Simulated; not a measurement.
# Cost against result

Saddle point of CH11N3Si, singlet (SiN₂H₆ ([NH2][SiH2][NH2]) + CH₅N ([CH3][NH2]) → CH₈N₂Si ([CH3][NH][SiH2][NH2]) + NH₃; bonds formed: Si1–N7, N2–H6; bonds broken: Si1–N2, H6–N7), PBE0-D4/def2-TZVP structure:

```
16
angstrom
Si -0.4680 0.5222 -0.5284
N 0.3529 -1.1709 -1.2370
H -1.7872 -0.1906 -0.5395
H -0.9006 1.7656 0.2537
N 0.2868 1.4341 -1.7722
H 0.6601 -1.0803 0.0729
N 0.5011 -0.1973 0.9294
C -0.2433 -0.4226 2.1594
H -0.3021 -1.8660 -1.5686
H 1.1514 -1.1534 -1.8591
H 0.5947 1.0442 -2.6463
H 0.1628 2.4323 -1.8008
H 1.3377 0.3496 1.1039
H -0.7170 0.4991 2.5119
H -1.0320 -1.1533 1.9721
H 0.4027 -0.8130 2.9486
```

Barriers are electronic and count from the start structure reached by relaxing down the imaginary mode.

Basis: as named in each row; cores frozen in the correlated methods. B3LYP uses VWN-RPA correlation. Extrapolation: Hartree–Fock as exp(−7.88 √X), correlation as X^−2.97.

Times are rough, for one single point on 8 threads of a shared host (Arm Neoverse V2).

The estimate by CCSD(T) at an estimated basis limit (MP2 extrapolated from triple and quadruple zeta, plus CCSD(T) − MP2 in triple zeta) is 1.281 eV.

```
      method       basis  time (s)  barrier (eV)  method less estimate
          HF      STO-3G   under 1         1.651                 0.369
      PBE-D4      STO-3G   under 1        -0.107                -1.388
       SPW92    def2-SVP   under 1         0.444                -0.837
    B3LYP-D4       6-31G   under 1         0.805                -0.477
      PBE-D4    def2-SVP   under 1         0.818                -0.464
     PBE0-D4    def2-SVP   under 1         0.964                -0.317
       SPW92  def2-TZVPP         1         0.650                -0.631
      PBE-D4  def2-TZVPP         2         1.004                -0.277
     BLYP-D4  def2-TZVPP         2         1.206                -0.076
    B3LYP-D4  def2-TZVPP         2         1.300                 0.019
    BHLYP-D4  def2-TZVPP         2         1.463                 0.182
     PBE0-D4  def2-TZVPP         2         1.131                -0.150
CAM-B3LYP-D4  def2-TZVPP         3         1.322                 0.041
     wB97M-V    def2-SVP         3         1.052                -0.230
   r2SCAN-D4  def2-TZVPP         3         1.107                -0.174
  r2SCAN0-D4  def2-TZVPP         4         1.197                -0.084
    PBE-QIDH  def2-TZVPP         5         1.208                -0.073
      B2PLYP  def2-TZVPP         5         1.350                 0.069
  RPA on PBE  def2-TZVPP         6         1.266                -0.016
     wB97X-V  def2-TZVPP         6         1.278                -0.003
     wB97M-V  def2-TZVPP         6         1.247                -0.034
     CCSD(T)    def2-SVP         7         1.216                -0.065
      B97M-V  def2-TZVPP         7         1.272                -0.009
         MP2  def2-QZVPP        25         1.195                -0.087
     CCSD(T)  def2-TZVPP       270         1.267                -0.014
```

All methods are single points on the PBE0-D4 structures; a negative value means that the method puts the saddle structure below the start.

No T1 diagnostic of these runs exceeds 0.010.

Labels in which every atom is bracketed show which atoms are joined, not bond orders.
